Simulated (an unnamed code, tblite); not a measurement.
Forces on SbMe2Et (C4H11Sb) at its r2SCAN-D4/def2-SVP geometry. The state is a singlet with charge 0.

In the def2 sets Sb takes a core potential; there is no spin–orbit coupling. The xTB rows come from tblite.

GFN1-xTB (tblite), largest force 0.48 eV/Å:

```xyz
16
positions Å, forces eV/Å
C     0.779    0.246   -1.806    0.083    0.123   -0.121
C     1.860   -1.336    0.739    0.152    0.020    0.109
C    -0.902    0.254    0.908    0.349   -0.098    0.196
C    -2.191    0.845    0.350   -0.394    0.242   -0.124
Sb    0.010   -1.246   -0.412   -0.160   -0.134   -0.109
H    -0.043    0.652   -2.415    0.389   -0.090    0.215
H     1.514   -0.218   -2.481   -0.260    0.277    0.235
H     1.261    1.065   -1.251   -0.168   -0.267   -0.336
H     1.692   -1.894    1.672    0.165    0.253   -0.340
H     2.205   -0.319    0.980   -0.030   -0.454   -0.030
H     2.637   -1.854    0.157   -0.242    0.234    0.301
H    -0.138    1.033    1.074   -0.411   -0.123    0.019
H    -1.077   -0.241    1.878   -0.063    0.302   -0.289
H    -2.622    1.596    1.033    0.224   -0.265   -0.146
H    -2.026    1.346   -0.618    0.039   -0.208    0.339
H    -2.959    0.070    0.191    0.326    0.188    0.082
```

GFN2-xTB (tblite), largest force 0.52 eV/Å:

```
C 0.140 0.227 -0.242
C 0.300 -0.010 0.193
C 0.098 0.100 0.253
C -0.235 0.136 -0.100
Sb 0.036 0.132 -0.032
H 0.376 -0.181 0.293
H -0.326 0.218 0.321
H -0.222 -0.369 -0.255
H 0.083 0.273 -0.424
H -0.149 -0.466 -0.102
H -0.360 0.253 0.267
H -0.379 -0.215 -0.098
H -0.039 0.226 -0.392
H 0.242 -0.302 -0.182
H 0.060 -0.243 0.397
H 0.376 0.220 0.103
```

PBE-D4/def2-TZVP (unnamed code), largest force 0.16 eV/Å:

```
C 0.039 0.076 -0.108
C 0.116 -0.034 0.070
C 0.084 -0.003 0.138
C -0.110 0.053 -0.061
Sb 0.013 0.063 0.028
H 0.048 -0.037 0.054
H -0.055 0.020 0.060
H -0.042 -0.072 -0.025
H -0.002 0.042 -0.071
H -0.043 -0.069 -0.028
H -0.069 0.038 0.030
H -0.051 -0.070 -0.033
H 0.010 0.024 -0.083
H 0.020 -0.037 -0.031
H -0.004 -0.032 0.055
H 0.043 0.036 0.005
```

Wall-clock times with 16 atoms in the input: PBE-D4/def2-TZVP single point in the unnamed code, 3 s on 4 threads, on Arm Neoverse V2. The times give a sense of scale. The hosts were shared, and the unnamed code was a development build.
